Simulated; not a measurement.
Program: an electronic-structure code.

input.yaml

```yaml
crystal:
  periodic: [false, false, false]
  atoms:
    - { symbol: Ge, position_ang: [0.298376, 0.0, 0.074447] }
    - { symbol: Cl, position_ang: [0.694314, 0.0, 2.218582] }
    - { symbol: H, position_ang: [1.654283, 0.0, -0.650449] }
    - { symbol: H, position_ang: [-0.507936, 1.269944, -0.24434] }
    - { symbol: H, position_ang: [-0.507936, -1.269944, -0.24434] }
basis:
  gaussian: { orbitals: def2-SVP }
hamiltonian:
  xc: b3lyp
  dispersion: d4
neb:
  order_check: false
  images: 7
  f_tol: 0.03
  max_iterations: 8
  initial_path: linear
  final_atoms:
    - { symbol: Ge, position: [-0.23575469, 0.0, -0.83692698] }
    - { symbol: Cl, position: [1.43695101, 0.0, 1.40994903] }
    - { symbol: H, position: [2.54283309, 0.0, 0.73931109] }
    - { symbol: H, position: [-1.05646421, 1.145662, -0.07921657] }
    - { symbol: H, position: [-1.05646421, -1.145662, -0.07921657] }
```

Run as:

```bash
$ dft run input.yaml --threads 1 --pin off --max-ram 2048MiB --backend cpu --events-out ev --progress --plain --runs-dir out
```

Task: What does the program answer?

Result: The program refused the input.

```
Error: 5 input errors — fix all and re-run
  1. invalid value for `neb.final_atoms`: atom 0 takes position alone, and under basis.gaussian position_ang alone
  2. invalid value for `neb.final_atoms`: atom 1 takes position alone, and under basis.gaussian position_ang alone
  3. invalid value for `neb.final_atoms`: atom 2 takes position alone, and under basis.gaussian position_ang alone
  4. invalid value for `neb.final_atoms`: atom 3 takes position alone, and under basis.gaussian position_ang alone
  5. invalid value for `neb.final_atoms`: atom 4 takes position alone, and under basis.gaussian position_ang alone
```

The B3LYP-D4/def2-SVP path search behind this (5 atoms in its input) lasted 0.02 s of wall time on one thread of Arm Neoverse V1. The host was shared with other jobs. The program was a development build.
